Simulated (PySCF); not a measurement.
One entry of a table of gas-phase calculations, keyed by method. Lists by class give the value and the number of equivalent atoms.

```json
{
 "name": "Ga(CNMe)Me3",
 "formula": "C5H12GaN",
 "smiles": "C[N+]#[C-]->[Ga]([CH3])([CH3])[CH3]",
 "charge": 0,
 "multiplicity": 1,
 "geometry_level": "PBE0-D3(BJ)/def2-SVP",
 "atoms_angstrom": [
  ["Ga", 0.011, 0.004, -1.1],
  ["C", 0.025, -0.019, 1.081],
  ["N", 0.006, -0.02, 2.244],
  ["C", -0.023, -0.023, 3.651],
  ["H", 0.486, 0.872, 4.035],
  ["H", 0.483, -0.921, 4.032],
  ["H", -1.066, -0.022, 4.0],
  ["C", 1.976, 0.015, -1.452],
  ["H", 2.151, -0.015, -2.54],
  ["H", 2.485, -0.86, -1.017],
  ["H", 2.464, 0.925, -1.068],
  ["C", -0.985, 1.709, -1.392],
  ["H", -1.057, 1.906, -2.475],
  ["H", -0.477, 2.576, -0.939],
  ["H", -2.014, 1.67, -1.0],
  ["C", -0.982, -1.696, -1.429],
  ["H", -1.987, -1.688, -0.978],
  ["H", -0.443, -2.58, -1.052],
  ["H", -1.116, -1.838, -2.515]
 ],
 "electronic_structure_code": "PySCF",
 "results": {
  "PBE0-D3(BJ)/def2-SVP geometry optimisation, gas phase": {
   "rotational_constants_GHz": [2.546, 0.897, 0.896]
  },
  "wB97X-D/def2-SVPD ground state and vertical TDDFT (core frozen in the response)": {
   "dipole_D": 7.19,
   "homo_eV": -8.42,
   "lumo_eV": 1.14,
   "S1_eV": 5.53,
   "strongest_line_of_15_singlets_eV": 5.75,
   "T1_tda_eV": 5.35,
   "polarisability_au": 101.8,
   "r2_bohr2_about_centre_of_nuclear_charge": 1524.2,
   "singlets_eV_and_f": [
    [5.53, 0.001],
    [5.56, 0.023],
    [5.57, 0.024],
    [5.75, 0.151],
    [6.51, 0.041],
    [6.52, 0.042],
    [7.34, 0.012],
    [7.35, 0.009],
    [7.46, 0.07],
    [7.46, 0.071],
    [7.88, 0.001],
    [7.95, 0.0],
    [8.0, 0.013],
    [8.02, 0.012],
    [8.05, 0.0]
   ],
   "triplets_tda_eV": [5.35, 5.42, 5.43, 5.53]
  },
  "B3LYP/pcSseg-1 (pcSseg-2 on Ga) ground state and GIAO shieldings, non-relativistic": {
   "shift_vs_computed_TMS_C_by_class_ppm": [
    [162.4, 1],
    [25.9, 1],
    [-9.1, 3]
   ],
   "shift_vs_computed_TMS_H_by_class_ppm": [
    [3.31, 3],
    [-0.5, 9]
   ],
   "shielding_other_nuclei_by_class_ppm": [
    ["N", 79.4, 1],
    ["Ga", 1365.4, 1]
   ]
  },
  "PBE/pcJ-1 Ga:pcSseg-1 indirect spin-spin coupling, non-relativistic, gas phase; spin–dipole term left out for some pairs": {
   "largest_one_bond_couplings_by_class_Hz": [
    ["13C–1H", 137.8, 3],
    ["13C–1H", 117.8, 9],
    ["15N–13C", -17.4, 1],
    ["15N–13C", -12.8, 1]
   ]
  }
 }
}
```

S1 lies 4.03 eV below the HOMO–LUMO gap. The vertical singlet–triplet gap S1 − T1 is 0.18 eV (TDDFT singlet less Tamm–Dancoff triplet).

The calculation is non-relativistic and has no spin–orbit coupling, an omission that weighs most on gallium. Atoms bound to Ga lack the heavy atom's spin–orbit term in their shielding, so their NMR values are less reliable.

Wall time of the runs with 19 atoms in the input: B3LYP/pcSseg-1 Ga:pcSseg-2 NMR shielding, 1.9 min; PBE/pcJ-1 Ga:pcSseg-1 indirect spin-spin coupling, 3.4 min; TDDFT wB97X-D/def2-SVPD, 4 min; PBE0-D3(BJ)/def2-SVP geometry optimisation, 5.3 min. They ran on one thread of Intel Xeon at 2.5 GHz. Each time covers all that its run computed. The hosts were shared with other jobs.
